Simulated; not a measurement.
Results of a calculation; reference values are marked as such.
Fr, 87 electrons, occupied as [Rn] 7s1 (the NIST ground configuration).

Code: a radial shooting solver on a logarithmic mesh with Libxc functionals. Model: Dirac Kohn-Sham, PBE, spin-unpolarised, spherical densities, point nucleus.

Energy parts (Ry):
| part | energy |
|---|---|
| total | -48657.5062 |
| kinetic | 58061.6210 |
| electron-nucleus | -124296.2763 |
| Hartree | 18443.1671 |
| exchange-correlation | -866.0180 |

Orbitals (lengths in bohr, moments of r in powers of bohr; <r^-3> diverges for s and p1/2; r(90%) holds 90 % of the orbital's charge):
| orbital | occ. | eigenvalue (Ry) | r(90%) | <r^-3> | <1/r> | <r^2> |
|---|---|---|---|---|---|---|
| 1s1/2 | 2 | -7438.903 | 0.0272 | - | 111.6 | 0.0003051 |
| 2s1/2 | 2 | -1359.418 | 0.0968 | - | 27.89 | 0.004539 |
| 2p1/2 | 2 | -1308.092 | 0.0843 | - | 27.80 | 0.003164 |
| 2p3/2 | 4 | -1094.193 | 0.0970 | 28870 | 21.36 | 0.004337 |
| 3s1/2 | 2 | -335.2443 | 0.236 | - | 10.19 | 0.02936 |
| 3p1/2 | 2 | -312.0322 | 0.227 | - | 10.09 | 0.02654 |
| 3p3/2 | 4 | -263.4941 | 0.251 | 6990 | 8.398 | 0.03276 |
| 3d3/2 | 4 | -226.1217 | 0.226 | 1236 | 8.300 | 0.02477 |
| 3d5/2 | 6 | -216.0125 | 0.233 | 980.6 | 7.940 | 0.02644 |
| 4s1/2 | 2 | -81.08606 | 0.501 | - | 4.350 | 0.1383 |
| 4p1/2 | 2 | -70.82874 | 0.507 | - | 4.237 | 0.1392 |
| 4p3/2 | 4 | -58.55037 | 0.557 | 1782 | 3.654 | 0.1684 |
| 4d3/2 | 4 | -42.03820 | 0.572 | 291.0 | 3.466 | 0.1710 |
| 4d5/2 | 6 | -39.75496 | 0.587 | 225.1 | 3.340 | 0.1807 |
| 4f5/2 | 6 | -18.17141 | 0.618 | 52.90 | 3.043 | 0.1839 |
| 4f7/2 | 8 | -17.61150 | 0.626 | 49.84 | 2.996 | 0.1892 |
| 5s1/2 | 2 | -16.22430 | 1.06 | - | 1.875 | 0.6301 |
| 5p1/2 | 2 | -12.46402 | 1.13 | - | 1.758 | 0.7004 |
| 5p3/2 | 4 | -9.83480 | 1.25 | 378.5 | 1.545 | 0.8546 |
| 5d3/2 | 4 | -4.42452 | 1.50 | 47.43 | 1.300 | 1.181 |
| 5d5/2 | 6 | -4.05984 | 1.55 | 36.06 | 1.254 | 1.259 |
| 6s1/2 | 2 | -2.07662 | 2.54 | - | 0.7420 | 3.501 |
| 6p1/2 | 2 | -1.14310 | 3.01 | - | 0.6310 | 4.791 |
| 6p3/2 | 4 | -0.80872 | 3.46 | 45.59 | 0.5434 | 6.301 |
| 7s1/2 | 1 | -0.15963 | 8.23 | - | 0.2261 | 34.77 |

The highest occupied level is 7s1/2 at -2.172 eV. The density falls to 0.001 e/bohr^3 at r = 4.91 bohr. Summed over all electrons, <r^2> = 101.1 bohr^2, which gives a Langevin (diamagnetic) susceptibility term of -80 x 10^-6 cm^3/mol. For comparison, the ionisation energy in NIST's Atomic Spectra Database is 4.073 eV (measured). In exact Kohn-Sham theory the highest level is minus the ionisation energy, but local and semilocal functionals leave it too shallow, through self-interaction and a potential that decays too fast; potentials with the right tail come closer.

Beside tabulated values, note that spin-unpolarised runs miss the spin-polarisation part of the exchange energy of open shells.

Time and hardware: the run behind this took 0.24 s on one thread (processor not recorded).
